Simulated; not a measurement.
`[CH3][Ga]([SiH3])[GeH]([CH3])[SiH3]` + PH₃ → `[CH3][GeH]([SiH3])[PH2]` + `[CH3][GaH][SiH3]`  (cleavage of the Ge–Ga bond)

Calculated with an electronic-structure code (gas phase, PBE0-D4/def2-TZVP geometries, no zero-point term in ΔE). CCSD(T)/CBS is the MP2 limit (def2-TZVPP, def2-QZVPP) plus CCSD(T) − MP2 in def2-TZVPP, frozen cores. This one scheme is used for every species. Functionals use def2-TZVPP. B3LYP here is the variant with VWN-RPA as its local correlation; programs differ in this. For Ga, Ge outer-core shells are correlated without core-valence functions, which leaves a few kJ/mol of doubt a bond. Scalar relativity is left out up to krypton. One conformer a species, not always the lowest.

| level | ΔE (kcal/mol) | difference from CCSD(T)/CBS |
| --- | --- | --- |
| PBE-D4 | 4.8 | -0.2 |
| PBE0-D4 | 4.4 | -0.6 |
| B3LYP-D4 | 5.0 | 0.0 |
| ωB97M-V | 4.0 | -1.0 |
| B2PLYP | 4.4 | -0.6 |
| PBE | 4.1 | -0.9 |
| r2SCAN | 3.7 | -1.3 |
| PBE0 | 3.7 | -1.3 |
| B3LYP | 4.0 | -1.0 |
| HF/def2-TZVPP | 2.3 | -2.7 |
| MP2/def2-TZVPP | 5.2 | 0.2 |
| SCS-MP2/def2-TZVPP | 4.8 | -0.2 |
| SCS-MP2/def2-QZVPP | 4.4 | -0.6 |
| HF/CBS(def2) | 2.0 | -3.0 |
| MP2/CBS(def2) | 4.9 | -0.1 |
| CCSD/CBS(def2) | 4.8 | -0.2 |
| CCSD(T)/CBS | 5.0 | 0 |

Largest T1 diagnostic among the species: 0.013.

In def2-TZVPP, CCSD(T) changes the Hartree–Fock value by +3.0 kcal/mol (the triples alone add +0.2 kcal/mol) and MP2 changes it by +2.9 kcal/mol. The D4 term adds +1.0 kcal/mol with B3LYP and +0.7 kcal/mol with PBE0; it sums over pairs of atoms, weighted by their polarisabilities, and B3LYP, whose exchange is more repulsive, gets the larger term.

CCSD(T)/CBS has its own doubt, a few kJ/mol and more with outer-core shells, so smaller differences from it don't rank the levels.

Wall-clock times of runs on species here (4 to 19 atoms): PBE-D4/def2-TZVPP single point (4 runs), 0.7 to 3.7 s each on 2 to 4 threads, plus one NVIDIA H100 GPU for one of the runs; PBE0-D4/def2-TZVP vibrational analysis (2 runs), 8.5 s to 2.5 min each on 2 threads. They ran on AMD EPYC 7R13 or Arm Neoverse V2 (where recorded). Some hosts and some GPUs were shared, so the times are rough. The program was a development build.
